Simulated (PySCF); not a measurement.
Isomers of C6H7F3S, mass 168.022 u with the commonest isotopes. Theory: PBE0/pcSseg-1 in PySCF (dipole) on a GFN2-xTB geometry, gas phase. One conformer each, none proved a minimum here; rigid rotors.

Question: Order these by rotational constant A, smallest first.
A. `[F:1][C:2]([F:3])([F:4])[C@:5]12[CH2:6][C@:7]([SH:8])([CH2:9]1)[CH2:10]2` with C6–C7–S8–H 180°
B. `[F:1][C:2]([F:3])([F:4])[S:5][C:6]1=[CH:7][CH2:8][CH2:9][CH2:10]1` with C2–S5–C6–C7 -11°, C6–C7–C8–C9 -12°, C7–C8–C9–C10 19°, C8–C9–C10–C6 -19°, S5–C6–C10–C9 -169°
C. `[F:1][CH:2]([F:3])[C@@H:4]1[CH2:5][CH2:6][C@H:7]([F:8])[C:9]1=[S:10]` with F1–C2–C4–C5 -72°, C2–C4–C5–C6 -153°, C4–C5–C6–C7 38°, C5–C6–C7–F8 86°, C6–C7–C9–S10 -166°

Answer: C (1459 MHz), B (2551 MHz), A (2969 MHz).

Question: Order these by radius of gyration √(Σ m r²/M), smallest first.
A. `[F:1][C:2]([F:3])([F:4])[C@:5]12[CH2:6][C@:7]([SH:8])([CH2:9]1)[CH2:10]2` with C6–C7–S8–H 180°
B. `[F:1][CH:2]([F:3])[C@@H:4]1[CH2:5][CH2:6][C@H:7]([F:8])[C:9]1=[S:10]` with F1–C2–C4–C5 -72°, C2–C4–C5–C6 -153°, C4–C5–C6–C7 38°, C5–C6–C7–F8 86°, C6–C7–C9–S10 -166°
C. `[F:1][C:2]([F:3])([F:4])[S:5][C:6]1=[CH:7][CH2:8][CH2:9][CH2:10]1` with C2–S5–C6–C7 -11°, C6–C7–C8–C9 -12°, C7–C8–C9–C10 19°, C8–C9–C10–C6 -19°, S5–C6–C10–C9 -169°

Answer: B (2.177 Å), C (2.286 Å), A (2.348 Å).

Question: Order these by dipole moment, smallest first.
A. `[F:1][C:2]([F:3])([F:4])[S:5][C:6]1=[CH:7][CH2:8][CH2:9][CH2:10]1` with C2–S5–C6–C7 -11°, C6–C7–C8–C9 -12°, C7–C8–C9–C10 19°, C8–C9–C10–C6 -19°, S5–C6–C10–C9 -169°
B. `[F:1][C:2]([F:3])([F:4])[C@:5]12[CH2:6][C@:7]([SH:8])([CH2:9]1)[CH2:10]2` with C6–C7–S8–H 180°
C. `[F:1][CH:2]([F:3])[C@@H:4]1[CH2:5][CH2:6][C@H:7]([F:8])[C:9]1=[S:10]` with F1–C2–C4–C5 -72°, C2–C4–C5–C6 -153°, C4–C5–C6–C7 38°, C5–C6–C7–F8 86°, C6–C7–C9–S10 -166°

Answer: B (1.62 D), A (2.37 D), C (3.21 D).

```
                      SMILES  point group  Ia (u·Å²)  Ib (u·Å²)  Ic (u·Å²)      κ  μa (D)  μb (D)  μc (D)
FC(F)(F)[C@]12C[C@](S)(C1)C2           Cs     170.25     840.65     842.14  -1.00    1.36    0.89    0.01
           FC(F)(F)SC1=CCCC1           C1     198.08     730.93     826.90  -0.92    2.37    0.03    0.06
  FC(F)[C@@H]1CC[C@H](F)C1=S           C1     346.46     542.51     704.06  -0.42    0.71    1.38    2.81
```

Timing: 3 timed runs behind this (PBE0/pcSseg-1 NMR shielding; inputs of 17 atoms) took 38 s to 1.7 min of wall time each, on one thread of Arm Neoverse N1 (where recorded). Some hosts were shared with other jobs, which can slow a run.
